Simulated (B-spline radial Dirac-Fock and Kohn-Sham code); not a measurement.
# Kohn-Sham estimates against Dirac-Fock for the levels of Po⁵⁰⁺

System: Po⁵⁰⁺, configuration [Ar] 3d10 4s2 4p4.

The density-functional columns are spherical, spin-unpolarised Dirac-Kohn-Sham results without Breit or QED terms: −ε is minus the orbital energy of the initial state and ΔSCF the difference of two total energies. The reference in the last column comes from relaxed Dirac-Fock hole states (ΔSCF) with Breit and QED corrections and a finite nucleus. All numbers are from a B-spline atomic structure program, in eV; a selection of levels is shown. For the 1s level of heavy atoms much of the gap between ΔSCF and the reference is the Breit and QED part, -538.3 eV here; for other levels the error of the functional can be larger.

```csv
level,LDA −ε,LDA ΔSCF,Dirac-Fock
K,95637.2,96341.4,95813.0
L1,19418.7,19580.0,19626.3
L2,18790.2,18989.8,18937.2
M1,6604.6,6671.9,6728.3
M2,6325.8,6397.0,6426.0
M4,5305.4,5380.2,5376.6
M5,5182.6,5255.4,5256.1
N1,3158.7,3193.5,3194.0
"N2,3",2908.5,2942.3,2934.9
```

Values without a named source are computed, but for edge energies of neutral atoms, which are taken from tables.
